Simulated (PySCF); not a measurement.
A species of formula C6H16NPSi has this rotational fingerprint, computed with PBE0/pcSseg-1 in PySCF (dipole) on a GFN2-xTB geometry, gas phase:

* Rotational constants: A = 1538, B = 650.1, C = 536.4 MHz
* Dipole components: |μa| = 0.58 D, |μb| = 0.11 D, |μc| = 1.66 D
* Inertial defect: -163.87 u·Å²
* κ: -0.77

Question: Which candidate fits, each taken in the one conformer that was computed?
A. `[CH3:1][P:2]1(=[N:3][SiH3:4])[CH2:5][CH2:6][CH2:7][CH2:8][CH2:9]1` with C1–P2–C5–C6 66°, P2–C5–C6–C7 56°, C5–C6–C7–C8 -67°, C6–C7–C8–C9 66°
B. `[H]/[N:6]=[CH:5]\[CH2:4][C:2]([CH3:1])([CH3:3])[CH2:7][SiH2:8][PH2:9]` with C1–C2–C4–C5 -64°, C2–C4–C5–N6 116°, C1–C2–C7–Si8 -69°, C2–C7–Si8–P9 -82°, C7–Si8–P9–H -171° and -78°
C. `[CH3:1][CH2:2][P:3]1(=[NH:4])[CH2:5][CH2:6][SiH2:7][CH2:8][CH2:9]1` with C1–C2–P3–N4 -47°, C2–P3–C5–C6 175°, P3–C5–C6–Si7 -62°, C5–C6–Si7–C8 52°, C6–Si7–C8–C9 -53°
D. `[CH2:1]=[N:2][CH2:3][C:4]([CH3:5])([CH3:6])[CH2:7][SiH2:8][PH2:9]` with C1–N2–C3–C4 -134°, N2–C3–C4–C5 -60°, C3–C4–C7–Si8 53°, C4–C7–Si8–P9 169°, C7–Si8–P9–H -177° and -84°

Answer: D. It is C=NCC(C)(C)C[SiH2]P, an asymmetric top, point group C1. The candidates at the same level (rigid rotor, commonest isotopes):

| SMILES | A (MHz) | B (MHz) | C (MHz) | μa (D) | μb (D) | μc (D) | Δ (u·Å²) | point group | rotor |
| --- | --- | --- | --- | --- | --- | --- | --- | --- | --- |
| [H]/N=C\CC(C)(C)C[SiH2]P | 1434 | 696.4 | 562.9 | 1.87 | 2.42 | 0.44 | -180.30 | C1 | asymmetric top |
| CCP1(=N)CC[SiH2]CC1 | 2156 | 796.8 | 717.6 | 0.68 | 1.24 | 2.41 | -164.46 | C1 | asymmetric top |
| C=NCC(C)(C)C[SiH2]P | 1538 | 650.1 | 536.4 | 0.58 | 0.11 | 1.66 | -163.87 | C1 | asymmetric top |
| CP1(=N[SiH3])CCCCC1 | 2265 | 697.1 | 663.4 | 4.40 | 0.56 | 1.76 | -186.29 | C1 | near-prolate asymmetric top |

`[H]/N=C\CC(C)(C)C[SiH2]P` has B 7 % too high; `CP1(=N[SiH3])CCCCC1` has A 47 % too high; `CCP1(=N)CC[SiH2]CC1` has A 40 % too high. No structure here is proved a minimum.

Cost: 4 timed runs behind this (PBE0/pcSseg-1 NMR shielding; inputs of 25 atoms) needed 49 to 76 s of wall time each, on one thread of Arm Neoverse V1 or Intel Xeon 6975P-C (where recorded). Some hosts were shared with other jobs.
